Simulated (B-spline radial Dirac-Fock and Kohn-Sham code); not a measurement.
**Ra⁷¹⁺: eigenvalues, ΔSCF and the reference**

System: Ra⁷¹⁺, configuration [Ne] 3s2 3p5.

The density-functional columns are spherical, spin-unpolarised Dirac-Kohn-Sham results without Breit or QED terms: −ε is minus the orbital energy of the initial state and ΔSCF the difference of two total energies. The reference in the last column comes from ΔSCF Dirac-Fock with Breit, self-energy and vacuum polarisation, finite nucleus, configuration average. All numbers are from a B-spline atomic structure program, in eV; a selection of levels is shown. For the 1s level of heavy atoms much of the gap between ΔSCF and the reference is the Breit and QED part, -630.9 eV here; for other levels the error of the functional can be larger.

```tsv
level	LDA −ε	LDA ΔSCF	Dirac-Fock
K (1s)	109957.4	110736.8	110110.4
L1 (2s)	24998.7	25189.3	25204.8
L2 (2p1/2)	24374.8	24610.6	24511.5
M1 (3s)	9892.2	9970.8	9978.2
M2,3 (3p)	9102.2	9181.2	9161.3
```

Values without a named source are computed, but for edge energies of neutral atoms, which are taken from tables.
